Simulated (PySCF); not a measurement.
C2H5ClOSi. Atoms are numbered in the order given.

```xyz
10

C      2.2017     1.2816    -0.2982
C      1.5473     0.1102    -0.4337
Si    -0.3181     0.0373    -0.4945
O     -0.9913     1.5080    -0.0635
Cl    -0.9138    -1.4838     0.8125
H      1.6540     2.2377    -0.2255
H      3.3030     1.3428    -0.2566
H      2.1292    -0.8272    -0.5051
H     -0.8817    -0.2727    -1.8417
H     -0.7803     1.8077     0.8388
```
Charge 0, spin multiplicity 1.

Geometry optimised at PBE-D3(BJ)/def2-SVP. The structure was generated by enumeration; whether it is a known compound was not checked. Other conformers were not sampled.

These are HF/def2-TZVP run with PySCF values and carry that method's errors.

ESP charges are fitted to the potential on shells at 1.4 to 2.0 van der Waals radii. Atomic charges (e):

```csv
atom,meta-Löwdin,Mulliken,IAO,ESP fit,Löwdin
C1,-0.17,-0.23,-0.23,-0.30,-0.18
C2,-0.40,-0.37,-0.49,-0.33,-0.32
Si3,1.18,0.86,1.33,0.58,-0.01
O4,-0.80,-0.65,-0.84,-0.65,-0.18
Cl5,-0.37,-0.34,-0.39,-0.23,0.16
H6,0.11,0.15,0.14,0.18,0.12
H7,0.11,0.14,0.14,0.17,0.12
H8,0.12,0.13,0.15,0.18,0.14
H9,-0.14,-0.04,-0.18,-0.04,-0.04
H10,0.35,0.35,0.37,0.43,0.19
```

Computed Mayer and Wiberg (Löwdin basis) orders of the bonds:
```tsv
bond	Mayer	Wiberg
C1–C2	1.91	2.20
C2–Si3	0.98	1.10
Si3–O4	1.08	1.59
Si3–Cl5	1.03	1.70
C1–H6	0.96	0.89
C1–H7	0.97	0.90
C2–H8	0.95	0.85
Si3–H9	0.98	0.92
O4–H10	0.86	1.01
```
